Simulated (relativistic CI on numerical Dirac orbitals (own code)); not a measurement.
# Fl52+: sensitivity of the levels to the model

Base calculation: Dirac-Coulomb-Breit CI, KLI orbitals optimised for each configuration, model QED (radiative potential, 1s self-energy scaled to tabulated hydrogen-like ionisation energies up to Z = 110 and extrapolated), unscaled Slater integrals.

CI space (outside the closed core [Kr]): 4d¹⁰4f¹⁴5s², 4d¹⁰4f¹⁴5s5p, 4d¹⁰4f¹⁴5s5d, 4d¹⁰4f¹⁴5s5f, 4d¹⁰4f¹⁴5s5g, 4d¹⁰4f¹³5s²5p, 4d¹⁰4f¹⁴5p5d, 4d¹⁰4f¹⁴5s6s, 4d¹⁰4f¹³5s²5d, 4d¹⁰4f¹⁴5p5g, 4d¹⁰4f¹⁴5d5f, 4d¹⁰4f¹⁴5s6p, 4d¹⁰4f¹³5s²5f, 4d⁹4f¹⁴5s²5p, 4d¹⁰4f¹⁴5s6d, 4d¹⁰4f¹³5s²6s, 4d¹⁰4f¹⁴5p², 4d¹⁰4f¹³5p³, 4d¹⁰4f¹⁴5d², 4d¹⁰4f¹³5p5d², 4d¹⁰4f¹⁴5f², 4d¹⁰4f¹³5p5f², 4d¹⁰4f¹⁴5p5f, 4d¹⁰4f¹³5p²5f, 4d¹⁰4f¹⁴5g², 4d¹⁰4f¹³5p5g², 4d¹⁰4f¹⁴5d5g, 4d¹⁰4f¹³5p5d5g. Double excitations out of closed p, d and f shells are left out; levels of such configurations are missing from the list, as are those of other unlisted configurations, and high levels can miss mixing partners. These lack a partner that the ground configuration has and come out too high: 4d¹⁰4f¹³5s²5d, 4d⁹4f¹⁴5s²5p, 4d¹⁰4f¹³5s²6s, 4d¹⁰4f¹³5s²5f.

Variants: (1) valence Slater integrals scaled by 0.9; (2) one mean potential for all configurations. Shifts of the energy above 4d¹⁰4f¹⁴5s² ¹S0, in eV, for the lowest level and the first level of each name with at least 55 % of one term (blank where a level changes its place among those of its configuration and J or its character, or is not in the variant):

```
            Level     Base    Δ(1)    Δ(2)
  4d¹⁰4f¹⁴5s² ¹S0    0.000   0.000   0.000
4d¹⁰4f¹⁴5s5p ³P°0  105.804  +0.579  -0.064
4d¹⁰4f¹⁴5s5p ³P°1  114.140  -0.205  -0.064
  4d¹⁰4f¹⁴5p² ³P0  237.280  -0.312  -0.144
4d¹⁰4f¹⁴5s5p ³P°2  420.790  +0.317  -0.056
4d¹⁰4f¹⁴5s5p ¹P°1  434.793  -1.067  -0.054
4d¹⁰4f¹³5s²5p ³D3  512.321  +0.116  +0.235
  4d¹⁰4f¹⁴5p² ³P1  543.918  +0.285  -0.092
  4d¹⁰4f¹⁴5p² ¹D2  545.664  +0.271  -0.097
4d¹⁰4f¹³5s²5p ³G3  553.595  +0.094  +0.444
 4d¹⁰4f¹⁴5s5d ³D1  602.955  +0.229  -0.190
 4d¹⁰4f¹⁴5s5d ³D2  606.943  -0.154  -0.187
 4d¹⁰4f¹⁴5s5d ³D3  655.303  +0.206  -0.181
 4d¹⁰4f¹⁴5s5d ¹D2  661.965  -0.539  -0.177
4d¹⁰4f¹⁴5p5d ³F°2  716.152  +0.622  -0.354
4d¹⁰4f¹³5s²5p ³G5  827.450  +0.093  +0.794
4d¹⁰4f¹³5s²5p ³F4  832.073  -0.363  +0.787
  4d¹⁰4f¹⁴5p² ³P2  858.945  +0.101  -0.043
  4d¹⁰4f¹⁴5p² ¹S0  866.988  -0.624  -0.048
4d¹⁰4f¹³5s²5p ³D1  867.163  +0.264  +1.004
4d¹⁰4f¹⁴5s5f ³F°2  873.065  -0.080  -0.372
4d¹⁰4f¹⁴5s5f ³F°3  873.964  -0.057  -0.371
```

At this charge energies of transitions that change n are usually good to better than 1 %, and those within a shell (Δn = 0) to a few per cent.

Ionisation energy from the two ground configurations alone: base 2700.21 eV.

LS names give the leading component of a level, which can be under half, so a name can repeat, a term be missing and a line seem to break the LS rules.

Run times: 3 timed runs behind this needed 6.3 to 7.6 s of wall time each, on one thread of Arm Neoverse V1. The hosts were shared with other jobs, which can slow a run.
